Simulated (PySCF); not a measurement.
Isomers of C9H7N, from PBE0-D3(BJ)/def2-SVP geometry optimisation, gas phase in PySCF 2.14.0. One conformer each, no zero-point energy, no frequencies.

Question: Which is lowest in electronic energy at this level?
A. `[CH2:1]=[CH:2][c:3]1[cH:4][cH:5][c:6]([C:7]#[N:8])[cH:9][cH:10]1` with C1–C2–C3–C4 175°: A = 4994, B = 709.7, C = 621.5 MHz, dipole 4.77 D
B. `[CH:1]#[C:2][C:3]#[C:4][CH2:5][n:6]1[cH:7][cH:8][cH:9][cH:10]1` with C4–C5–N6–C7 86°: A = 3583, B = 575.9, C = 558.1 MHz, dipole 1.63 D
C. `c1ccc2ncccc2c1`: A = 3156, B = 1273, C = 907.1 MHz, dipole 2.00 D
D. `c1cncc2cccc-2c1`: A = 2918, B = 1275, C = 887.4 MHz, dipole 1.75 D

Answer: C. That is `c1ccc2ncccc2c1`, 32.4 kcal/mol below the next.

```csv
SMILES,mapped SMILES,E (Eh),relative (kcal/mol),relative (kJ/mol),dipole (D)
c1ccc2ncccc2c1,[cH:1]1[cH:2][cH:3][c:4]2[n:5][cH:6][cH:7][cH:8][c:9]2[cH:10]1,-401.18808,0.0,0.0,2.00
C=Cc1ccc(C#N)cc1,[CH2:1]=[CH:2][c:3]1[cH:4][cH:5][c:6]([C:7]#[N:8])[cH:9][cH:10]1,-401.13637,32.4,135.8,4.77
c1cncc2cccc-2c1,[cH:1]1[cH:2][n:3][cH:4][c:5]2[cH:6][cH:7][cH:8][c:9]-2[cH:10]1,-401.12693,38.4,160.6,1.75
C#CC#CCn1cccc1,[CH:1]#[C:2][C:3]#[C:4][CH2:5][n:6]1[cH:7][cH:8][cH:9][cH:10]1,-401.01722,107.2,448.6,1.63
```

As drawn, the highest has a C≡C bond, which the lowest lacks.

Cost: 4 timed runs behind this (PBE0-D3(BJ)/def2-SVP geometry optimisation; inputs of 17 atoms) needed 43 to 80 s of wall time each, on one thread of AMD EPYC 9R45 (where recorded). Some hosts were shared, so the times are rough.
